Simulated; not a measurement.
AlH2(OEt) (C₂H₇AlO) was relaxed with PBE-D4 (def2-SVP) in these states: charge +1 doublet, neutral singlet. The geometries follow in no particular order.

A:

| atom | x (Å) | y (Å) | z (Å) |
| --- | --- | --- | --- |
| Al1 | 1.919 | -0.050 | -1.329 |
| H2 | 3.127 | 0.901 | -0.899 |
| H3 | 2.075 | -1.257 | -2.363 |
| O4 | 0.392 | 0.245 | -0.669 |
| C5 | -0.847 | 0.444 | -0.067 |
| C6 | -0.976 | -0.337 | 1.238 |
| H7 | -1.000 | 1.531 | 0.135 |
| H8 | -1.662 | 0.135 | -0.766 |
| H9 | -1.969 | -0.166 | 1.701 |
| H10 | -0.861 | -1.425 | 1.057 |
| H11 | -0.197 | -0.022 | 1.962 |

B:

```xyz
11

Al   -0.0431   -1.3185   -2.0121
H    -0.8443   -2.6766   -1.7815
H     0.4961   -0.4748   -3.2519
O     0.3871   -0.5650   -0.4908
C     0.5599    0.1116    0.6806
C    -0.5261    1.0591    1.1009
H     0.8164   -0.6594    1.4761
H     1.5878    0.5952    0.6384
H    -0.2584    1.5381    2.0625
H    -0.6799    1.8591    0.3445
H    -1.4954    0.5311    1.2331
```

**Question.** Judge from the bond lengths which geometry belongs to which state (an estimate).

**Answer.** A is the neutral singlet (Al1–O4 1.689 Å, O4–C5 1.392 Å, C5–C6 1.526 Å); B is the charge +1 doublet (Al1–O4 1.751 Å, O4–C5 1.364 Å, C5–C6 1.501 Å).

Run times: of two timed runs behind this (PBE-D4/def2-SVP relaxation; inputs of 11 atoms), the shorter took 6 s of wall time and the longer 21 s, on 2 threads of AMD EPYC 7R13. Launch command: `dft run in.yaml --threads 2 --pin off --events-out ev --progress --plain --max-ram 31744MiB --backend cpu`. The hosts were shared, so the times are rough. The program was a development build.
